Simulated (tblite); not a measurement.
C3H8ClOSi2 (doublet state).
SMILES with atom numbers: `[CH3:1][C@@H:2]1[CH2:3][Si@@H:4]([Cl:5])[O:6][SiH:7]1` (hydrogens: H8, H9, H10 on C1; H11 on C2; H12, H13 on C3; H14 on Si4; H15 on Si7)

Computed with GFN2-xTB (tblite), gas phase: L-BFGS steps from a force-field or distance-geometry start until the largest atomic force falls under 0.01 eV/Å.

Geometry at step 11:
```
atom  x, y, z in Å
C1     -1.6232   -0.4452    0.1667
C2     -0.6199    0.1516   -0.8239
C3      0.7031   -0.6284   -0.8497
Si4     1.6372   -0.1246    0.7401
Cl5     3.6204   -0.3982    0.5849
O6      1.1725    1.4367    0.7409
Si7    -0.1500    1.9028   -0.1545
H8     -1.2847   -0.3621    1.2000
H9     -2.5827    0.0619    0.0924
H10    -1.7611   -1.4964   -0.0689
H11    -1.0558    0.1297   -1.8270
H12     0.5276   -1.6971   -0.9797
H13     1.3013   -0.2974   -1.7114
H14     1.1784   -0.6620    2.0190
H15    -1.0676    2.4367    0.8492
```

Problem. What forces act on the atoms?

Solution. 
```tsv
atom	Fx (eV/Å)	Fy (eV/Å)	Fz (eV/Å)
C1	0.079	-0.029	-0.171
C2	0.133	0.145	-0.015
C3	0.032	-0.031	0.177
Si4	-0.077	-0.102	-0.040
Cl5	-0.053	0.145	-0.001
O6	0.064	0.023	0.048
Si7	0.070	0.042	-0.094
H8	0.066	-0.049	-0.131
H9	-0.020	-0.022	-0.057
H10	-0.126	-0.139	0.084
H11	-0.102	0.065	0.080
H12	-0.015	0.030	0.061
H13	-0.134	-0.088	0.119
H14	0.073	-0.039	-0.110
H15	0.010	0.049	0.048
```

The largest, 0.21 eV/Å, acts on H10 (H13 within 3 % of it); the rms over all components is 0.086 eV/Å. The forces sum to zero within rounding, as they must for an isolated molecule in no field.

Problem. Give the force on H10 in Eh/bohr and in nN.

Solution. 0.206 eV/Å ÷ 51.422 = 0.00400 Eh/bohr, and 0.206 eV/Å × 1.602 = 0.33 nN.

Problem. How far is this geometry from the end of the optimisation?

Solution. 0.072 eV above it, and 0.199 Å rms away after alignment. The bonds farthest from their final lengths, with half the difference of the two atoms' forces along the bond (positive lengthens):

| bond | now (Å) | final (Å) | force along bond (eV/Å) |
| --- | --- | --- | --- |
| C3–H13 | 1.100 | 1.093 | -0.03 |
| Si4–H14 | 1.461 | 1.454 | -0.07 |
| C3–Si4 | 1.911 | 1.907 | -0.13 |
| C1–H10 | 1.086 | 1.090 | +0.04 |
| Si4–O6 | 1.629 | 1.626 | +0.04 |
| Si4–Cl5 | 2.008 | 2.005 | -0.01 |

The angle farthest from its final value is Cl5–Si4–O6, 114.4° against 109.2°.

What follows is the cost of the whole relaxation. Time: 0.62 s wall. Hardware: one thread of an Arm Neoverse V1, on a shared host.
